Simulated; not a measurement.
Geometry (Å), basis def2-TZVP:
```xyz
2

Ti     0.00000     0.00000    -0.37575
N      0.00000     0.00000     1.18092
```

Output of a run of the program:

```
WARN dft: RAYON_NUM_THREADS=1 ignored (pool sized by the plan → 1); use --threads N
Functional definition: r2SCAN
integrals: 0.02 GiB planned
568 factors; their error is unknown
mean field: 0.24 GiB planned
mean field evaluation 1: about -24587.0669 eV, gradient 5.9e1 eV
mean field evaluation 2: about -24451.6292 eV, gradient 1.3e2 eV
mean field evaluation 4: about -24593.4171 eV, gradient 5.0e1 eV
mean field evaluation 8: about -24601.0875 eV, gradient 5.8e-1 eV
mean field evaluation 16: about -24601.1087 eV, gradient 1.8e0 eV
mean field evaluation 32: about -24600.6388 eV, gradient 5.1e-3 eV
mean field -24601.13925205 eV, -904.0751922618 hartree, gradient 2.0e-5 eV, S^2 0.763883; 6 other end points of the search recorded, 0 dependent functions left out
the calculation of the forces begins
reference -24601.13927646 eV, -904.0751931590 hartree; 15, 14 occupied and 61, 62 virtual orbitals, 568 factors
relax step   1: F+E_penalty+E_count = -24601.13925205 eV  Δ(F+E_penalty+E_count) = +0.000e0 eV  max|allowed force component| = 6.377e-1 eV/Å  Δτ_max = 0.0000 Å  (175 SCF iters, accepted)
these checks for a lower state are left out or cut short: starts, cluster_reference, orbital_swaps, neighbouring_geometries, increment
integrals: 0.02 GiB planned
568 factors; their error is unknown
mean field: 0.24 GiB planned
mean field evaluation 64: about -24601.1423 eV, gradient 2.6e-5 eV
mean field -24601.14229784 eV, -904.0753041925 hartree, gradient 2.6e-5 eV, S^2 0.764578; 0 other end points of the search recorded, 0 dependent functions left out
the calculation of the forces begins
reference -24601.14232225 eV, -904.0753050895 hartree; 15, 14 occupied and 61, 62 virtual orbitals, 568 factors
relax step   2: F+E_penalty+E_count = -24601.14229784 eV  Δ(F+E_penalty+E_count) = -3.046e-3 eV  max|allowed force component| = 3.069e-1 eV/Å  Δτ_max = 0.0032 Å  (43 SCF iters, accepted)
these checks for a lower state are left out or cut short: starts, cluster_reference, orbital_swaps, neighbouring_geometries, increment
integrals: 0.02 GiB planned
568 factors; their error is unknown
mean field: 0.24 GiB planned
mean field -24601.14324087 eV, -904.0753388483 hartree, gradient 2.0e-5 eV, S^2 0.765275; 0 other end points of the search recorded, 0 dependent functions left out
the calculation of the forces begins
reference -24601.14326528 eV, -904.0753397451 hartree; 15, 14 occupied and 61, 62 virtual orbitals, 568 factors
relax step   3: F+E_penalty+E_count = -24601.14324087 eV  Δ(F+E_penalty+E_count) = -9.430e-4 eV  max|allowed force component| = 6.050e-3 eV/Å  Δτ_max = 0.0030 Å  (45 SCF iters, accepted)
these checks for a lower state are left out or cut short: starts, cluster_reference, orbital_swaps, neighbouring_geometries, increment
integrals: 0.02 GiB planned
568 factors; their error is unknown
mean field: 0.24 GiB planned
mean field -24601.14324125 eV, -904.0753388620 hartree, gradient 2.3e-5 eV, S^2 0.765290; 0 other end points of the search recorded, 0 dependent functions left out
the calculation of the forces begins
reference -24601.14326565 eV, -904.0753397588 hartree; 15, 14 occupied and 61, 62 virtual orbitals, 568 factors
relax step   4: F+E_penalty+E_count = -24601.14324125 eV  Δ(F+E_penalty+E_count) = -3.745e-7 eV  max|allowed force component| = 3.855e-5 eV/Å  Δτ_max = 0.0001 Å  (30 SCF iters, accepted)
integrals: 0.02 GiB planned
568 factors; their error is unknown
mean field: 0.24 GiB planned
mean field evaluation 96: about -24599.8982 eV, gradient 1.5e1 eV
mean field -24601.14324125 eV, -904.0753388620 hartree, gradient 2.3e-5 eV, S^2 0.765290; 7 other end points of the search recorded, 0 dependent functions left out
the calculation of the forces begins
reference -24601.14326565 eV, -904.0753397588 hartree; 15, 14 occupied and 61, 62 virtual orbitals, 568 factors
Total energy: -24601.14326565 eV, -904.0753397588 hartree
Atom 0 at    -0.000000    -0.000000    -0.382067 Å, force    -0.000000     0.000000    -0.000039 eV/Å
Atom 1 at     0.000000     0.000000     1.187240 Å, force     0.000000     0.000000     0.000039 eV/Å
Dipole moment:    -0.000000    -0.000000    -0.925836 e Å
```

Question: Write an input that produces this run.

Answer: Several could match; the one computed here: 
Input:
```yaml
crystal:
  periodic: [false, false, false]
  atoms:
    - {symbol: Ti, position_ang: [-0.00000000, -0.00000000, -0.37574729]}
    - {symbol: N, position_ang: [0.00000000, 0.00000000, 1.18092005]}
basis:
  gaussian:
    orbitals: def2-TZVP
hamiltonian:
  xc: {name: r2SCAN}
magnetization: {spin_polarized: true, initial_magnetization: 1}
relax: {f_tol: 0.003, max_steps: 100}
```
